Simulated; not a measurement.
Values are calculated unless marked as measured or tabulated.
Dispersion coefficients C6 (hartree bohr^6) between ground-configuration atoms and ions, from the Casimir-Polder integral (3/pi) of alpha_A(iw) alpha_B(iw). Level of theory: non-relativistic Kohn-Sham, LDA (Slater exchange, VWN5 correlation), spin-polarised, spherical densities, point nucleus; open shells are filled with parallel spins first (a radial shooting solver on a logarithmic mesh with Libxc functionals). Response by self-consistent Sternheimer equations with the Hartree and adiabatic LDA kernel.

| C6 | P | P+ | P2+ | P3+ | P4+ | P5+ | P6+ |
|---|---|---|---|---|---|---|---|
| P | 207.7 |  |  |  |  |  |  |
| P+ | 122.9 | 73.88 |  |  |  |  |  |
| P2+ | 81.01 | 48.96 | 32.52 |  |  |  |  |
| P3+ | 57.02 | 34.41 | 22.84 | 16.05 |  |  |  |
| P4+ | 33.29 | 19.98 | 13.25 | 9.319 | 5.427 |  |  |
| P5+ | 1.707 | 1.137 | 0.7960 | 0.5651 | 0.3353 | 0.06792 |  |
| P6+ | 1.476 | 0.9785 | 0.6830 | 0.4845 | 0.2868 | 0.05568 | 0.04571 |

Static polarisabilities (bohr^3): P ([Ne] 3s2 3p3) 27.89, P+ ([Ne] 3s2 3p2) 14.38, P2+ ([Ne] 3s2 3p1) 9.097, P3+ ([Ne] 3s2) 6.485, P4+ ([Ne] 3s1) 3.980, P5+ ([Ne]) 0.1109, P6+ ([He] 2s2 2p5) 0.09844. The combination rule 2 Ca Cb / ((alpha_b/alpha_a) Ca + (alpha_a/alpha_b) Cb) gives 48.96 for P+-P2+, against 48.96 from the integral.

Run times: 7 timed runs behind this took 0.2 to 0.34 s of wall time each (median 0.26 s), on one thread (processor not recorded).
